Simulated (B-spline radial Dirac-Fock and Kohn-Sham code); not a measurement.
**Subshell photoionisation cross sections of Ra against photon energy**

System: neutral radium, [Rn] 7s2.

The computed values come from an atomic code on a B-spline grid: Dirac-Hartree-Slater photoionisation with all multipoles and Dirac-Fock thresholds. Values are in kb; a dash marks an energy below the computed threshold.

```csv
hν (eV),1s,2p3/2,4p1/2,6p3/2,7s
113,–,–,–,141,6.03
120,–,–,–,126,5.63
139,–,–,–,98.6,4.75
417,–,–,–,23.7,1.17
544,–,–,–,16.8,0.809
2110,–,–,20.5,2.18,0.101
3460,–,–,11.3,0.910,0.0446
4590,–,–,7.46,0.531,0.0274
4920,–,–,6.66,0.463,0.0243
5170,–,–,6.13,0.419,0.0222
5840,–,–,4.97,0.327,0.0179
9140,–,–,2.18,0.125,0.00789
9400,–,–,2.06,0.118,0.00749
13500,–,–,0.980,0.0506,0.00374
15100,–,–,0.769,0.0386,0.00300
15400,–,–,0.737,0.0368,0.00288
20000,–,13.2,0.410,0.0191,0.00171
45400,–,1.17,0.0543,0.00206,0.000298
65000,–,0.384,0.0210,0.000723,0.000132
66400,–,0.359,0.0198,0.000679,0.000126
81200,–,0.190,0.0114,0.000371,7.87e-05
91600,–,0.130,0.00820,0.000258,5.91e-05
124000,1.01,0.0494,0.00353,0.000102,2.85e-05
141000,0.733,0.0328,0.00247,6.88e-05,2.09e-05
```

At 141000 eV the multipoles beyond E1 give 13.6 % of 1s, 43.5 % of 2p3/2, 38.2 % of 4p1/2, 41.8 % of 6p3/2, 20.5 % of 7s.

Run: 9.1 s of CPU time on 1 thread of Neoverse-V1 (shared host), peak memory 0.50 GiB.
